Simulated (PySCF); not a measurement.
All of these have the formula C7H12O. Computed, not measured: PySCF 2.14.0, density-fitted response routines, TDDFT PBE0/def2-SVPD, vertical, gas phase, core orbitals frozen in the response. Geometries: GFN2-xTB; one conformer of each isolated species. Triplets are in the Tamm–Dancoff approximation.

A. `C1(CCC(=C)CC1)O`
B. `CC(=O)C(C)=C(C)C`
C. `C/C=C/C=C/OCC`

Lowest singlet levels (six at most, fewer where fewer were computed) with oscillator strengths:

1. 3.83 eV (f 0.001); 5.26 eV (f 0.272); 6.35 eV (f 0.009); 6.52 eV (f 0.007); 6.77 eV (f 0.003); 7.08 eV (f 0.003); T1 3.24 eV
2. 5.53 eV (f 0.883); 5.65 eV (f 0.005); 5.84 eV (f 0.001); 6.02 eV (f 0.002); 6.54 eV (f 0.014); 6.54 eV (f 0.001); T1 3.18 eV
3. 6.79 eV (f 0.005); 6.83 eV (f 0.145); 7.07 eV (f 0.007); 7.08 eV (f 0.217); 7.17 eV (f 0.040); 7.61 eV (f 0.004); T1 4.41 eV

Question: Which spectrum belongs to which structure?

Answer: 1 = B, 2 = C, 3 = A.
- A: S1 at 6.79 eV, HOMO-1→LUMO (86%), HOMO-1→LUMO+1 (11%); Löwdin shares by element: HOMO carbon 80% or more (atoms not listed hold the other 20%); LUMO carbon 47% or more, hydrogen 11% or more (atoms not listed hold the other 42%); HOMO -7.25 and LUMO 0.20 eV; point group Cs.
- B: S1 at 3.83 eV, HOMO→LUMO (70%), HOMO-1→LUMO (26%); Löwdin shares by element: HOMO oxygen 46%, carbon 33% or more (atoms not listed hold the other 21%); LUMO carbon 56% or more, oxygen 20% (atoms not listed hold the other 23%); HOMO -6.88 and LUMO -1.14 eV.
- C: S1 at 5.53 eV, HOMO→LUMO (96%); Löwdin shares by element: HOMO carbon 56% or more, oxygen 15% (atoms not listed hold the other 29%); LUMO carbon 74% or more (atoms not listed hold the other 26%); HOMO -5.79 and LUMO -0.05 eV; point group Cs.

Timing: 3 timed runs behind this (TDDFT PBE0/def2-SVPD; inputs of 20 atoms) took 47 s to 1.9 min of wall time each, on one thread of various AMD EPYC, Arm Neoverse and Intel Xeon processors. The hosts were shared with other jobs, which can slow a run.
